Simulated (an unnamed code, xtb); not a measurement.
Two structures of CH3Al2F

We compare I, a singlet given by its coordinates, with II, `[F][AlH][CH2][Al]`, a singlet. Both are isolated molecules in the gas phase, relaxed with B3LYP/6-31G*; the shapes shown needn't be the lowest conformers.

I (Å):

```xyz
7

C     1.7239   -0.0923   -0.5086
Al    0.4298   -0.4557    0.9736
Al   -2.0690    0.9923    0.6519
F    -3.3052    0.8473    1.7671
H     1.3245   -0.3866   -1.4905
H     1.9873    0.9735   -0.5798
H     2.6617   -0.6471   -0.3626
```

Close contacts (Å): C1–Al2 2.00, Al2–Al3 2.91, Al3–F4 1.67, C1–H5 1.10, C1–H6 1.10, C1–H7 1.10.

II (Å):

```
atom    x (Å)    y (Å)    z (Å)
   C   0.2882  -0.5150  -0.8422
  Al   1.4422  -0.0037  -2.3958
  Al  -0.5642   0.8287   0.2511
   F   0.2925   1.5358   1.4936
   H  -0.5020  -1.1697  -1.2504
   H  -2.0207   1.4129   0.0108
   H   0.9449  -1.1315  -0.2028
```

Estimate E(II) − E(I) at the level CCSD(T)/def2-TZVP.

Calculated at CCSD(T)/def2-TZVP: E(II) − E(I) = −14.4 kcal/mol, so structure II lies lower.

Level by level:

| level | geometry | E(II) − E(I) (kcal/mol) | departure from the last row (kcal/mol) | job, with rough time for the two |
| --- | --- | --- | --- | --- |
| B3LYP/6-31G* | B3LYP/6-31G* | −9.3 | +5.1 | optimisation, 72 s |
| HF/def2-TZVP | B3LYP/6-31G* | −17.9 | −3.5 | part of the CCSD(T) run |
| MP2/def2-TZVP | B3LYP/6-31G* | −17.9 | −3.5 | part of the CCSD(T) run |
| CCSD(T)/def2-TZVP | B3LYP/6-31G* | −14.4 |  | single point, 69 s |

None of the levels shown reverses the order. The largest departure from CCSD(T)/def2-TZVP is that of B3LYP/6-31G*, 5.1 kcal/mol. Levels run at GFN2-xTB geometries aren't shown.

With harmonic frequencies from B3LYP/6-31G* (ideal gas, rigid rotor, one conformer each, 298.15 K, 1 atm): on the last row, ΔE + ΔZPE = −16.3 kcal/mol. A mode under 50 cm⁻¹ makes harmonic enthalpies and free energies unreliable, so none is given.

The correlated steps freeze 12 core orbitals. Programs: unnamed code; the last row on 1 thread of Arm Neoverse V1 on a shared host.

Hardware: 12 timed runs behind this (inputs of 7 atoms), on one thread of Arm Neoverse V1. The machines were shared with other jobs. The unnamed code was a development build.
